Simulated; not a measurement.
Reactions of CH$_{6}$Cl$_{2}$OSi$_{2}$, SMILES `CO[Si]([SiH3])(Cl)Cl`.

Computed with an electronic-structure code on PBE0-D4/def2-TZVP structures; ΔE is electronic, products minus reactants. CBS: MP2 limit from def2 TZ/QZ plus the TZ coupled-cluster correction, frozen cores. This one scheme is used for every species. Double bonds are as drawn, so ΔE can hold a change between cis and trans. DFT in def2-TZVPP. B3LYP here is the variant with VWN-RPA as its local correlation; programs differ in this. Elements past krypton have def2 core potentials. For As, In outer-core shells are correlated without core-valence functions, which leaves a few kJ/mol of doubt a bond. Scalar relativity is left out up to krypton. One conformer a species, not always the lowest.

```json
{"reaction": "`CO[Si]([SiH3])(Cl)Cl` + `C#C[SiH](C)Cl` → `CO[SiH]([SiH3])Cl` + `C#C[Si](C)(Cl)Cl`", "CCSD(T)/CBS(def2) (kJ/mol)": "9"}
{"reaction": "`CO[Si]([SiH3])(Cl)Cl` + `CN(C)C#CO` → `CO[Si](Cl)(Cl)N(C)C` + `OC#C[SiH3]`", "CCSD(T)/CBS(def2) (kJ/mol)": "?"}
{"reaction": "`CO[Si]([SiH3])(Cl)Cl` + `O[Si](O)(F)O[SiH3]` → `O[Si](F)(O[SiH3])O[SiH3]` + `CO[SiH](Cl)Cl`", "CCSD(T)/CBS(def2) (kJ/mol)": "-104"}
{"reaction": "`CO[Si]([SiH3])(Cl)Cl` + `C/C(F)=C/N` → `C/C([SiH3])=C\\N` + `CO[Si](F)(Cl)Cl`", "CCSD(T)/CBS(def2) (kJ/mol)": "-220"}
{"reaction": "`CO[Si]([SiH3])(Cl)Cl` + `OB(Cl)Cl` → `O[Si]([SiH3])(Cl)Cl` + `COB(Cl)Cl`", "CCSD(T)/CBS(def2) (kJ/mol)": "1"}
{"reaction": "`CO[Si]([SiH3])(Cl)Cl` + `C[AsH][SiH3]` → `[SiH3]C[AsH][SiH3]` + `CO[SiH](Cl)Cl`", "CCSD(T)/CBS(def2) (kJ/mol)": "-1"}
{"reaction": "`CO[Si]([SiH3])(Cl)Cl` + `[OH][InH][F]` → `CO[Si](O)(Cl)Cl` + `[F][InH][SiH3]`", "CCSD(T)/CBS(def2) (kJ/mol)": "-114"}
{"reaction": "`CO[Si]([SiH3])(Cl)Cl` + `C=C([SiH3])S` → `CO[Si](S)(Cl)Cl` + `C=C([SiH3])[SiH3]`", "CCSD(T)/CBS(def2) (kJ/mol)": "?"}
{"reaction": "`CO[Si]([SiH3])(Cl)Cl` + `B[SiH2]F` → `CO[Si](F)(Cl)Cl` + `B[SiH2][SiH3]`", "CCSD(T)/CBS(def2) (kJ/mol)": "-27"}
{"reaction": "`CO[Si]([SiH3])(Cl)Cl` + `CSC(O)S` → `CSC([SiH3])S` + `CO[Si](O)(Cl)Cl`", "CCSD(T)/CBS(def2) (kJ/mol)": "?"}
```

Question: Fill in the missing values. (Estimate.)

Answer: The calculation gave: `CO[Si]([SiH3])(Cl)Cl` + `CN(C)C#CO` → `CO[Si](Cl)(Cl)N(C)C` + `OC#C[SiH3]`: -171.7 kJ/mol; `CO[Si]([SiH3])(Cl)Cl` + `C=C([SiH3])S` → `CO[Si](S)(Cl)Cl` + `C=C([SiH3])[SiH3]`: -97.0 kJ/mol; `CO[Si]([SiH3])(Cl)Cl` + `CSC(O)S` → `CSC([SiH3])S` + `CO[Si](O)(Cl)Cl`: -184.6 kJ/mol.

Largest T1 diagnostic: 0.017, for `[OH][InH][F]`.

Wall-clock times of runs on species here (5 to 17 atoms): PBE0-D4/def2-TZVPP single point (28 runs), 1.1 to 19 s each on 2 to 4 threads, plus one NVIDIA H100 GPU for 4 of the runs; PBE0-D4/def2-TZVP relaxation (28 runs), 6.5 s to 6.1 min each on 2 to 4 threads, plus one NVIDIA H100 GPU for 5 of the runs; CCSD(T)/def2-TZVPP single point (28 runs), 3.3 s to 6.6 min each on 2 to 4 threads, plus one NVIDIA H100 GPU for 7 of the runs; PBE0-D4/def2-TZVP vibrational analysis (15 runs), 31 s to 3.5 min each on 2 to 4 threads. They ran on various AMD EPYC, Arm Neoverse and Intel Xeon processors (where recorded). Some hosts and some GPUs were shared with other jobs. The program was a development build.
